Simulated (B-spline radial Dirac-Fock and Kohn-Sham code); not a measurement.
**Widths and yields of inner-shell holes in Br⁷⁺**

System: the Br⁷⁺ ion, configuration 1s2 2s2 2p6 3s2 3p6 3d10, inside a Watson sphere of charge -7 and radius 2.4 Å (a model of the Madelung potential; inside it an electron's potential energy is raised by 42.0 eV).

Calculated with a B-spline atomic structure program, using a relativistic independent-particle model: LDA orbitals of the hole state, radiative multipoles to third order, Auger rates from the Coulomb interaction with a continuum orbital, Dirac-Fock energies.

Partial widths are in eV. Coster-Kronig decay leaves a hole in the same principal shell; its rates are the weakest part of the model, often 1.5 to 2.5 times too large and more for N holes. Holes without an open Auger channel, or with an unreliable SCF state, are not listed.

| hole | radiative | Auger | Coster-Kronig | total | fluorescence yield | lifetime (fs) |
| --- | --- | --- | --- | --- | --- | --- |
| K | 1.51 | 0.906 | 0 | 2.42 | 0.625 | 0.272 |
| L1 | 0.0141 | 0.683 | 3.75 | 4.45 | 0.00318 | 0.148 |
| L2 | 0.0223 | 1.02 | 0 | 1.05 | 0.0213 | 0.628 |
| L3 | 0.0219 | 1.08 | 0 | 1.10 | 0.0198 | 0.596 |
| M1 | 7.73e-05 | 0 | 0.245 | 0.245 | 0.000315 | 2.69 |
